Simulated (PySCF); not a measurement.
Calculation: PBE0-D3(BJ)/def2-TZVP run with PySCF 2.14.0. Gas-phase values, no solvent. One relaxed conformer stands for a flexible species; it need not be the lowest. Delta-SCF ions had no search for a lower state. Excitations are Tamm–Dancoff values on a coarser integration grid. The basis has no diffuse functions, so Rydberg states are missing or too high.

Reference species (SMILES): `C(BB)#N` (neutral, multiplicity 1).

```json
{
 "HOMO–LUMO gap": "6.02 eV",
 "T1 excitation (TDA)": "3.65 eV",
 "vertical ionisation energy (Delta-SCF)": "11.30 eV"
}
```

After one change: the HOMO–LUMO gap drops by 1.68 eV; the T1 excitation (TDA) falls by 1.13 eV; the vertical ionisation energy (Delta-SCF) falls by 3.37 eV.

Which change was made? The new species is one of these.
(A) `B=NB=C`
(B) `BB=C=N`
(C) `NB1B=C1`
(D) `C=BB=N`

A, `B=NB=C`
